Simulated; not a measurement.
Reactions of CH5BFNSi, SMILES `C=NB(F)[SiH3]`.

Isolated molecules relaxed with PBE0-D4/def2-TZVP; ΔE leaves out vibrations. CBS: MP2 limit from def2 TZ/QZ plus the TZ coupled-cluster correction, frozen cores. This one scheme is used for every species. DFT in def2-TZVPP. B3LYP here is the variant with VWN-RPA as its local correlation; programs differ in this. Each species was taken in one conformer, which may not be the lowest.

```tsv
reaction	HF/CBS(def2) (kcal/mol)	B3LYP-D4 (kcal/mol)	r2SCAN-D4 (kcal/mol)
`C=NB(F)[SiH3]` + H₂O → `C=NB(O)F` + SiH₄	-40.2	-31.5	-31.3
`C=NB(F)[SiH3]` + `CC1CC1` → `C=NB(C)[SiH3]` + `FC1CC1`	39.8	35.2	34.5
`C=NB(F)[SiH3]` + H₂ → `C=NB[SiH3]` + H–F	22.4	21.0	21.1
`C=NB(F)[SiH3]` + NH₃ → `NB(F)[SiH3]` + `C=N`	-11.9	-7.7	-7.5
`C=NB(F)[SiH3]` → `C[Si]1(F)BN1`	-23.3	-24.5	-29.8
`C=NB(F)[SiH3]` + `CC1C=N1` → `CB(F)[SiH3]` + `C=NC1C=N1`	19.7	21.1	20.1
`C=NB(F)[SiH3]` + `[SiH3]B[SiH3]` → `[SiH3]B([SiH3])[SiH3]` + `C=NBF`	-2.9	-3.9	-4.1
`C=NB(F)[SiH3]` + CH₄ → `CB(F)[SiH3]` + `C=N`	20.6	24.8	24.7
`C=NB(F)[SiH3]` + `CO[SiH2]F` → `F[SiH2]O[SiH3]` + `C=NB(C)F`	-58.3	-51.3	-51.5
`C=NB(F)[SiH3]` + CH₃NH₂ → `CNB(F)[SiH3]` + `C=N`	-11.6	-9.7	-9.4
```

Question: Give the CCSD(T)/CBS values in the same order. (An estimate is asked.)

Answer: Computed: -31.6, 37.2, 19.2, -9.6, -31.2, 19.3, -4.2, 21.5, -53.6, -11.9 kcal/mol.

Largest T1 diagnostic: 0.017, for `C=NB[SiH3]`.

Wall times of runs on species here (2 to 13 atoms): PBE0-D4/def2-TZVPP single point (26 runs), 0.05 to 4.7 s each; PBE0-D4/def2-TZVP vibrational analysis (22 runs), 0.15 s to 3.7 min each. They ran on 2 to 4 threads of various AMD EPYC, Arm Neoverse and Intel Xeon processors (where recorded). Some hosts were shared, and the program was a development build.
